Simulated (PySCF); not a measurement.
Level of theory: ωB97X-D3(BJ)/def2-TZVP // PBE0-D3(BJ)/def2-TZVP run with PySCF. Isolated molecules, 0 K electronic values unless said otherwise. One relaxed conformer stands for a flexible species; it need not be the lowest. Delta-SCF ions had no search for a lower state. Excitations are Tamm–Dancoff values on a coarser integration grid. The basis has no diffuse functions, so Rydberg states are missing or too high.

Reference species (SMILES): `C=[SiH2]` (neutral, multiplicity 1).

- vertical ionisation energy (Delta-SCF): 8.79 eV
- brightest of the four lowest singlets (TDA): 5.60 eV
- HOMO: -8.87 eV
- S1 oscillator strength: 0.362

Changed species: `C=[SiH]C1CC1` (C–Si–C–C torsion 0°) (X = cyclopropyl; the reference has X = H).

Task: What does the change do to the vertical ionisation energy (Delta-SCF), brightest of the four lowest singlets (TDA), HOMO and S1 oscillator strength?

Result: the vertical ionisation energy (Delta-SCF) falls by 0.68 eV, to 8.11 eV; the brightest of the four lowest singlets (TDA) decreases by 0.04 eV, to 5.56 eV; the HOMO goes up by 0.47 eV, to -8.40 eV; the S1 oscillator strength decreases by 0.025, to 0.337.
